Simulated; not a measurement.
Reactions of FGeH$_{8}$N$_{3}$Si (`[NH2][GeH2][NH][SiH](N)F`).

Gas-phase electronic energies from the program, PBE0-D4/def2-TZVP geometries. CBS: MP2 limit from def2 TZ/QZ plus the TZ coupled-cluster correction, frozen cores. This one scheme is used for every species. DFT in def2-TZVPP. For Ge, Se outer-core shells are correlated without core-valence functions, which leaves a few kJ/mol of doubt a bond. Scalar relativity is left out up to krypton. Each species was taken in one conformer, which may not be the lowest.

| reaction | ωB97X-V (kJ/mol) | HF/CBS(def2) (kJ/mol) | CCSD/CBS(def2) (kJ/mol) | MP2/CBS(def2) (kJ/mol) | CCSD(T)/CBS(def2) (kJ/mol) |
| --- | --- | --- | --- | --- | --- |
| `[NH2][GeH2][NH][SiH](N)F` + `[NH2][GeH2][OH]` → `[NH2][GeH2][O][SiH](N)F` + `[NH2][GeH2][NH2]` | -55 | -67 | -54 | -51 | -53 |
| `[NH2][GeH2][NH][SiH](N)F` + NH₃ → `[NH2][GeH2][NH2]` + `N[SiH](N)F` | 18 | 6 | 18 | 21 | 21 |
| `[NH2][GeH2][NH][SiH](N)F` + H₂Se → `N[SiH](F)[SeH]` + `[NH2][GeH2][NH2]` | 31 | 30 | 29 | 26 | 30 |
| `[NH2][GeH2][NH][SiH](N)F` + `OCF` → `N[SiH](F)OCF` + `[NH2][GeH2][NH2]` | -19 | -35 | -20 | -16 | -17 |
| `[NH2][GeH2][NH][SiH](N)F` + HCl → `N[SiH](F)Cl` + `[NH2][GeH2][NH2]` | -17 | -26 | -15 | -16 | -13 |
| `[NH2][GeH2][NH][SiH](N)F` + `OBF` → `[NH2][GeH2][O]BF` + `N[SiH](N)F` | -19 | -35 | -18 | -15 | -15 |
| `[NH2][GeH2][NH][SiH](N)F` + `N[SiH2]S` → `N[SiH2]S[SiH](N)F` + `[NH2][GeH2][NH2]` | 13 | 26 | 17 | 11 | 15 |
| `[NH2][GeH2][NH][SiH](N)F` + `CNC` → `CN(C)[SiH](N)F` + `[NH2][GeH2][NH2]` | 17 | 19 | 18 | 17 | 18 |

Largest T1 diagnostic: 0.013, for `OBF`.

Wall-clock times of runs on species here (2 to 15 atoms): PBE0-D4/def2-TZVPP single point (18 runs), 0.2 to 5.5 s each on 2 to 4 threads, plus one NVIDIA H100 GPU for 4 of the runs; PBE0-D4/def2-TZVP vibrational analysis (13 runs), 1.5 s to 2.3 min each on 2 to 4 threads. They ran on various AMD EPYC and Arm Neoverse processors (where recorded). Some hosts and some GPUs were shared with other jobs. The program was a development build.
